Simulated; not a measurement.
Neutral erbium, 68 electrons, occupied as [Xe] 4f12 6s2. Calculated with a radial shooting solver on a logarithmic mesh with Libxc functionals: Dirac Kohn-Sham, BLYP, spin-unpolarised, spherical densities, point nucleus; open shells are shared between the two j in proportion to 2j + 1.

Unscreened Slater integrals over Kohn-Sham orbitals (hartree). Large and small components are both included. Empty in this configuration: 6p1/2.

F0(4f7/2,4f7/2): 1.1348
F2(4f7/2,4f7/2): 0.52041
F4(4f7/2,4f7/2): 0.32319
F6(4f7/2,4f7/2): 0.23162
F0(4f7/2,4f5/2): 1.1483
F2(4f7/2,4f5/2): 0.52765
F4(4f7/2,4f5/2): 0.32787
G2(4f7/2,4f5/2): 0.52626
G4(4f7/2,4f5/2): 0.32705
G6(4f7/2,4f5/2): 0.23445
F0(4f7/2,6s1/2): 0.29691
G3(4f7/2,6s1/2): 0.010196
F0(4f7/2,5p3/2): 0.70429
F2(4f7/2,5p3/2): 0.23539
G2(4f7/2,5p3/2): 0.12830
G4(4f7/2,5p3/2): 0.096562
F0(4f7/2,6p1/2): 0.21232
G4(4f7/2,6p1/2): 0.0041429
F0(4f5/2,4f5/2): 1.1620
F2(4f5/2,4f5/2): 0.53518
F4(4f5/2,4f5/2): 0.33275
F0(4f5/2,6s1/2): 0.29736
G3(4f5/2,6s1/2): 0.0095905
F0(4f5/2,5p3/2): 0.70820
F2(4f5/2,5p3/2): 0.23349
G2(4f5/2,5p3/2): 0.12446
G4(4f5/2,5p3/2): 0.094193
F0(4f5/2,6p1/2): 0.21250
G2(4f5/2,6p1/2): 0.0045211
F0(6s1/2,6s1/2): 0.22605
F0(6s1/2,5p3/2): 0.28556
G1(6s1/2,5p3/2): 0.021771
F0(6s1/2,6p1/2): 0.18280
G1(6s1/2,6p1/2): 0.10713
F0(5p3/2,5p3/2): 0.58737
F2(5p3/2,5p3/2): 0.31338
F0(5p3/2,6p1/2): 0.20732
G2(5p3/2,6p1/2): 0.0075718
F0(6p1/2,6p1/2): 0.15844

Cost: the calculation behind this needed 0.31 s of wall time on one thread (processor not recorded).
